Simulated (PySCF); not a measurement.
# From orbital energies to the Hartree-Fock energy

System: cyclopropylidenemethyl anion (C4H5, SMILES [CH-]=C1CC1), charge -1, singlet, at a GFN2-xTB geometry. Level: HF/6-31G (PySCF). Sums are taken with unrounded values, so a last digit can differ.

Occupied orbital energies (Eh, each doubly occupied): -11.03227, -11.02785, -10.99185, -10.93947, -0.92340, -0.70458, -0.62352, -0.49834, -0.43735, -0.34320, -0.31301, -0.24412, -0.21504, -0.10375, -0.04177. One-electron energy -414.32846 Eh, nuclear repulsion 101.47424 Eh.

Q: Work out the total energy, and say why twice the sum of orbital energies isn't the electronic energy.

A: Twice the sum of the occupied levels is -96.87902 Eh. It holds the one-electron energy once and the electron-electron energy twice, since each pair is counted from both sides: 2Σε = E1 + 2 E2. So E2 = (-96.87902 - (-414.32846))/2 = 158.72472 Eh, and E = E1 + E2 + E_nuc = -154.12949 Eh. PySCF's converged energy is -154.12950 Eh.
